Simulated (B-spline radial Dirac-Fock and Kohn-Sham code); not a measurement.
## Ionisation energies of actinium ions, computed and tabulated

These are calculated numbers from a radial atomic solver; the model is Dirac-Fock ΔSCF + Breit + QED. Each value is the difference of the configuration-average energies of two neighbouring ions in their tabulated ground configurations. No correlation. NIST's values refer to the lowest levels; many for high charge states are themselves semi-empirical or theoretical. Where a p, d or f shell is open in either ion the computed value averages over both j values and all terms, while the table refers to the lowest levels; that difference holds spin-orbit splitting (largest in heavy or highly charged ions), term energies where several electrons share open shells, and correlation, and it can reach 10 % or more.

| ion | configuration | computed (eV) | NIST (eV) | kind | NIST − computed (eV) |
| --- | --- | --- | --- | --- | --- |
| Ac³⁴⁺ | [Kr] 4d10 4f9 | 1398.3 | 1380 ± 70 | theoretical | -18.32 |
| Ac³⁵⁺ | [Kr] 4d10 4f8 | 1463.0 | 1460 ± 70 | theoretical | -3.05 |
| Ac³⁶⁺ | [Kr] 4d10 4f7 | 1528.8 | 1530 ± 80 | theoretical | +1.16 |
| Ac³⁷⁺ | [Kr] 4d10 4f6 | 1595.7 | 1610 ± 80 | theoretical | +14.30 |
| Ac³⁸⁺ | [Kr] 4d10 4f5 | 1663.6 | 1680 ± 80 | theoretical | +16.40 |
| Ac³⁹⁺ | [Kr] 4d10 4f4 | 1732.6 | 1750 ± 90 | theoretical | +17.44 |
| Ac⁴⁰⁺ | [Kr] 4d10 4f3 | 1802.6 | 1820 ± 90 | theoretical | +17.45 |
| Ac⁴¹⁺ | [Kr] 4d10 4f2 | 1873.6 | 1900 ± 100 | theoretical | +26.41 |
| Ac⁴²⁺ | [Kr] 4d10 4f1 | 1945.6 | 1970 ± 100 | theoretical | +24.35 |
| Ac⁴³⁺ | [Kr] 4d10 | 2316.1 | 2298 ± 4 | theoretical | -18.05 |
| Ac⁴⁴⁺ | [Kr] 4d9 | 2383.9 | 2362 ± 4 | theoretical | -21.86 |
| Ac⁴⁵⁺ | [Kr] 4d8 | 2452.3 | 2430 ± 4 | theoretical | -22.29 |
| Ac⁴⁶⁺ | [Kr] 4d7 | 2521.3 | 2503 ± 4 | theoretical | -18.34 |
| Ac⁴⁷⁺ | [Kr] 4d6 | 2591.0 | 2572 ± 4 | theoretical | -19.02 |
| Ac⁴⁸⁺ | [Kr] 4d5 | 2661.3 | 2639 ± 4 | theoretical | -22.33 |
| Ac⁴⁹⁺ | [Kr] 4d4 | 2732.3 | 2762 ± 4 | theoretical | +29.74 |
| Ac⁵⁰⁺ | [Kr] 4d3 | 2803.8 | 2833 ± 4 | theoretical | +29.19 |
| Ac⁵¹⁺ | [Kr] 4d2 | 2876.0 | 2908 ± 4 | theoretical | +32.01 |

Q: Where in this range is the largest relative jump, and why?

A: From Ac⁴²⁺ (1945.6 eV) to Ac⁴³⁺ (2316.1 eV), a factor of 1.19. The configuration goes from [Kr] 4d10 4f1 to [Kr] 4d10, so the next electron comes out of a deeper subshell.
